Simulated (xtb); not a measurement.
H$_{9}$PSi$_{3}$, charge +2, singlet, geometry from GFN2-xTB of the parent state (a state made from the parent by changing its charge); GFN1-xTB run with xtb.

The xtb input:
```
$ xtb mol.xyz --gfn 1 --chrg 2 --uhf 0 --json

# file mol.xyz
13

Si    -0.76269209     1.81264430    -1.17752802
P      0.00471359    -0.00497380    -0.01293666
Si     2.25368306    -0.34757417     0.26066513
Si    -1.49382621    -1.46128209     0.92595130
H      0.46636718     2.48448747    -1.58733297
H     -1.56421063     2.52973589    -0.18929405
H     -1.53400354     1.21340005    -2.26357662
H      2.84356753     0.48195750    -0.78533161
H      2.39598724    -1.78812083     0.06958047
H      2.50046027     0.11265064     1.62515535
H     -0.71985620    -2.69107204     1.06320692
H     -2.57454756    -1.50552230    -0.05453140
H     -1.84477451    -0.81594199     2.18893598
```

It wrote (shortened):

```
   ID    Z sym.   atoms
    1   14 Si     1, 3, 4
    2   15 P      2
    3    1 H      5-13

           -------------------------------------------------
          |                Calculation Setup                |
           -------------------------------------------------

           -------------------------------------------------
          |                 G F N 1 - x T B                 |
           -------------------------------------------------

          ...................................................
          :                      SETUP                      :
          :.................................................:
          :  # basis functions                  58          :
          :  # atomic orbitals                  54          :
          :  # shells                           30          :
          :  # electrons                        24          :
          :  # halogen bonds                     0          :
          :  max. iterations                   250          :
          :  Hamiltonian                  GFN1-xTB          :
          :  restarted?                      false          :
          :  GBSA solvation                  false          :
          :  PC potential                    false          :
          :  electronic temp.          300.0000000     K    :
          :  accuracy                    1.0000000          :
          :  -> integral cutoff          0.2500000E+02      :
          :  -> integral neglect         0.1000000E-07      :
          :  -> SCF convergence          0.1000000E-05 Eh   :
          :  -> wf. convergence          0.2000000E-04 e    :
          :  Broyden damping             0.4000000          :
          :  net charge                          2          :
          :  unpaired electrons                  0          :
          ...................................................

 iter      E             dE          RMSdq      gap      omega  full diag
   1    -11.8417994 -0.118418E+02  0.563E+00    0.76       0.0  T
   2    -11.4360518  0.405748E+00  0.573E+00    0.17       1.0  T
   3    -11.6010547 -0.165003E+00  0.356E+00    0.90       1.0  T
   4    -11.9939440 -0.392889E+00  0.123E+00    0.56       1.0  T
   5    -12.0355197 -0.415756E-01  0.228E-01    0.46       1.0  T
   6    -12.0357978 -0.278140E-03  0.733E-02    0.45       1.0  T
   7    -12.0359388 -0.141043E-03  0.369E-02    0.45       1.0  T
   8    -12.0359767 -0.378503E-04  0.210E-02    0.45       1.3  T
[...]
         :: total energy             -11.940252008408 Eh    ::
[...]
     2P     0.07635  0.07027   1.802  2.957  0.165
     3Si    0.52964  0.27249   1.393  1.550  0.528
     4Si    0.52446  0.26737   1.390  1.554  0.531
     5H     0.01004  0.09668   0.990  0.000  0.000
     6H     0.05098  0.13723   0.949  0.000  0.000
     7H     0.05403  0.14026   0.946  0.000  0.000
     8H     0.01666  0.10325   0.983  0.000  0.000
     9H     0.03531  0.12171   0.965  0.000  0.000
    10H     0.06628  0.15240   0.934  0.000  0.000
    11H     0.01708  0.10367   0.983  0.000  0.000
    12H     0.02862  0.11509   0.971  0.000  0.000
    13H     0.06264  0.14875   0.937  0.000  0.000

Wiberg/Mayer (AO) data.
largest (>0.10) Wiberg bond orders for each atom

 ---------------------------------------------------------------------------
     #   Z sym  total        # sym  WBO       # sym  WBO       # sym  WBO
 ---------------------------------------------------------------------------
     1  14 Si   3.626 --     5 H    0.883     2 P    0.881     6 H    0.803
                             7 H    0.800
     2  15 P    3.327 --     1 Si   0.881     3 Si   0.881     4 Si   0.880
                            10 H    0.119    13 H    0.116     7 H    0.101
     3  14 Si   3.621 --     2 P    0.881     8 H    0.872     9 H    0.836
                            10 H    0.776
     4  14 Si   3.634 --     2 P    0.880    11 H    0.868    12 H    0.845
                            13 H    0.781
     5   1 H    0.989 --     1 Si   0.883
     6   1 H    0.988 --     1 Si   0.803
     7   1 H    0.981 --     1 Si   0.800     2 P    0.101
     8   1 H    0.988 --     3 Si   0.872
     9   1 H    0.984 --     3 Si   0.836
    10   1 H    0.983 --     3 Si   0.776     2 P    0.119
    11   1 H    0.989 --     4 Si   0.868
    12   1 H    0.987 --     4 Si   0.845
    13   1 H    0.988 --     4 Si   0.781     2 P    0.116
 ---------------------------------------------------------------------------

Topologies differ in total number of bonds
Writing topology from bond orders to xtbtopo.mol

 dipole moment from electron density (au)
     X       Y       Z
  -0.2102   0.1053   0.3451  total (Debye):    1.061

           -------------------------------------------------
          | TOTAL ENERGY              -11.940252008408 Eh   |
          | GRADIENT NORM               0.018270641120 Eh/α |
          | HOMO-LUMO GAP               0.446975592292 eV   |
           -------------------------------------------------

normal termination of xtb
```
